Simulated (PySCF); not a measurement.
How methods differ on the ionisation energy of Cf⁸⁷⁺

Cf⁸⁷⁺ [Ne] 3s1 (2S) → Cf⁸⁸⁺ [Ne] (1S), as a difference of total energies. Calculation: PySCF 2.14, in an even-tempered Gaussian basis (16 s from 34 bohr⁻², ratio 2.5; 13 p from 44 bohr⁻², ratio 2.5; 4 d from 160 bohr⁻², ratio 2.7; 4 f from 240 bohr⁻², ratio 2.7); the spin-free X2C one-electron Hamiltonian (Gaussian nucleus). Correlated levels: outer shells: 1s2 frozen; virtual orbitals above 40 to 60 times the deepest correlated orbital energy dropped. The calculations carry no spin-orbit coupling.

```csv
method,ionisation energy (eV)
UHF,14300.2
LDA,14304.5
PBE,14314.6
PBE0,14311.1
r2SCAN,14299.3
r2SCAN0,14299.8
BP86,14313.5
MP2 (outer shells),14301.1
SCS-MP2 (outer shells),14300.9
```

Breit and QED terms and the two-electron picture change are absent.

For comparison: 14280 ± 250 eV (theoretical estimate listed by NIST; NIST Atomic Spectra Database, ionization energies).
